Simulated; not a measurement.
Results of a calculation; reference values are marked as such.
All-electron atom: Ra4+ in [Hg] 6p4.

Code: a radial shooting solver on a logarithmic mesh with Libxc functionals. Model: Dirac Kohn-Sham, LDA (Slater exchange, Perdew-Wang correlation), spin-unpolarised, spherical densities, finite nucleus; open shells fill j = l - 1/2 first; Fermi nuclear charge, rms radius 5.7211 fm.

Energy parts (Ry):
total: -50045.0757
kinetic: 59863.4673
electron-nucleus: -127720.6329
Hartree: 18666.9015
exchange-correlation: -854.8117

Orbitals (lengths in bohr, moments of r in powers of bohr):
orbital,occ.,eigenvalue (Ry),<r^2>,<r>,<1/r>
1s1/2,2,-7633.548,0.0002968,0.01458,113.3
2s1/2,2,-1403.930,0.004404,0.06050,28.39
2p1/2,2,-1353.323,0.003058,0.04923,28.38
2p3/2,4,-1127.551,0.004228,0.05891,21.64
3s1/2,2,-350.2232,0.02848,0.1573,10.37
3p1/2,2,-326.9502,0.02567,0.1481,10.29
3p3/2,4,-275.5693,0.03187,0.1656,8.519
3d3/2,4,-237.5596,0.02405,0.1432,8.425
3d5/2,6,-226.8938,0.02572,0.1484,8.051
4s1/2,2,-87.89301,0.1337,0.3440,4.438
4p1/2,2,-77.51322,0.1341,0.3431,4.332
4p3/2,4,-64.41240,0.1631,0.3789,3.717
4d3/2,4,-47.55617,0.1648,0.3780,3.533
4d5/2,6,-45.12133,0.1744,0.3890,3.401
4f5/2,6,-23.03200,0.1748,0.3850,3.113
4f7/2,8,-22.42641,0.1799,0.3906,3.063
5s1/2,2,-20.44112,0.5991,0.7318,1.932
5p1/2,2,-16.55986,0.6610,0.7669,1.819
5p3/2,4,-13.65919,0.8087,0.8484,1.593
5d3/2,4,-8.00014,1.082,0.9750,1.358
5d5/2,6,-7.58632,1.150,1.005,1.310
6s1/2,2,-5.12700,2.942,1.626,0.8115
6p1/2,2,-4.03096,3.638,1.805,0.7232
6p3/2,2,-3.53352,4.435,1.995,0.6442

The highest occupied level is 6p3/2 at -48.076 eV. The density falls to 0.001 e/bohr^3 at r = 3.53 bohr. The electron density at the nucleus is 4.415e+06 e/bohr^3.

Timing: the run behind this took 0.19 s (wall time) on one thread (processor not recorded).
